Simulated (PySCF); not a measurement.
Ligand exchange on a metal centre used in film growth or etching (Zr N(CH3)2-Br). All species are isolated molecules in the gas phase. One relaxed conformer stands for each flexible species; it need not be the lowest.

Calculation: PBE-D3(BJ)/def2-TZVP // PBE-D3(BJ)/def2-SVP run with PySCF. 

```tsv
species	charge on the central atom (Mulliken) (e)	mean distance from the central atom to its bonded neighbours (Å)	HOMO (eV)	HOMO–LUMO gap (eV)
1 of 4 N(CH3)2 replaced by Br ([Zr(N(CH3)2)3(Br)])	1.00	2.495	-5.26	4.05
3 of 4 N(CH3)2 replaced by Br	1.11	2.484	-6.16	3.09
4 of 4 N(CH3)2 replaced by Br ([Zr(Br)4])	1.14	2.482	-7.66	4.03
```
